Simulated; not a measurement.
Reaction (ligand exchange at a Cu–C bond): `[Cu][c]1ccccc1` + trimethylsilanol → `C[Si](C)(C)[O][Cu]` + benzene

Isolated molecules relaxed with PBE0-D4/def2-TZVP; ΔE leaves out vibrations. CBS: MP2 limit from def2 TZ/QZ plus the TZ coupled-cluster correction, frozen cores. Scalar relativity is left out up to krypton. One conformer a species, not always the lowest.

```json
{"level": "CCSD(T)/def2-TZVPP", "ΔE (kJ/mol)": "-41.2"}
{"level": "HF/CBS(def2)", "ΔE (kJ/mol)": "-84.6"}
```

Problem. What does CCSD(T)/CBS give? (An estimate is asked.)

Solution. The calculation gave: -45.5 kJ/mol. The listed levels differ from it by 4.3, -39.1 kJ/mol.

Largest T1 diagnostic among the species: 0.026, so the coupled-cluster value is less sure than usual.

From PBE to PBE0 (25 % exact exchange), in def2-TZVPP and without D4, ΔE moves by −14.0 kJ/mol. In def2-TZVPP, CCSD(T) changes the Hartree–Fock value by +39.9 kJ/mol (the triples alone add +9.3 kJ/mol) and MP2 changes it by +46.2 kJ/mol.

CCSD(T)/CBS has its own doubt, a few kJ/mol, so smaller differences from it don't rank the levels.

Wall-clock times of runs on species here: PBE0-D4/def2-TZVP vibrational analysis (3 runs), 2 to 3.6 min each. They ran on one NVIDIA H100 GPU, with 2 threads of AMD EPYC 7R13 (where recorded). Some shared hosts and GPUs; development build.
